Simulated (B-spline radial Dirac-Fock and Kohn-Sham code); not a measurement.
# Diagram lines of Db¹¹⁺

System: dubnium as Db¹¹⁺, 1s2 2s2 2p6 3s2 3p6 3d10 4s2 4p6 4d10 4f14 5s2 5p6 5d10 5f8 6s2 6p6 (tabulated as the ground configuration, which this calculation does not bear out).

Level of theory: relaxed Dirac-Fock hole states (ΔSCF) with Breit and QED corrections and a finite nucleus; an atomic code on a B-spline grid. A line energy is the difference of two single-hole energies; the list is a selection of electric-dipole transitions between resolved j subshells. The model has no electron correlation.

| line | energy (eV) | wavelength (Å) |
| --- | --- | --- |
| K-N3 | 159088.0 | 0.077934 |
| K-N2 | 158586.0 | 0.078181 |
| K-M3 | 154524.5 | 0.080236 |
| K-M2 | 152730.9 | 0.081178 |
| K-L3 | 137329.9 | 0.090282 |
| K-L2 | 129855.3 | 0.095479 |
| L1-O3 | 31551.0 | 0.39296 |
| L2-O4 | 30676.7 | 0.40416 |
| L1-N3 | 30252.1 | 0.40984 |
| L1-N2 | 29750.1 | 0.41675 |
| L2-N4 | 29576.2 | 0.41920 |
| L2-N1 | 28509.4 | 0.43489 |
| L1-M3 | 25688.6 | 0.48264 |
| L2-M4 | 25382.9 | 0.48846 |
| L1-M2 | 23895.0 | 0.51887 |
| L3-O5 | 23222.9 | 0.53389 |
| L3-O1 | 22823.7 | 0.54322 |
| L2-M1 | 22406.7 | 0.55334 |
| L3-N5 | 22187.9 | 0.55879 |
| L3-N4 | 22101.6 | 0.56098 |
| L3-N1 | 21034.8 | 0.58942 |
| L3-M5 | 18235.0 | 0.67992 |
| L3-M4 | 17908.2 | 0.69233 |
| L3-M1 | 14932.1 | 0.83032 |
| M3-N5 | 4993.3 | 2.4830 |
| M4-N6 | 4732.8 | 2.6197 |
| M5-N7 | 4430.0 | 2.7987 |
| M5-N6 | 4406.0 | 2.8140 |
| M5-N3 | 3523.1 | 3.5191 |
| M4-N2 | 3347.8 | 3.7034 |
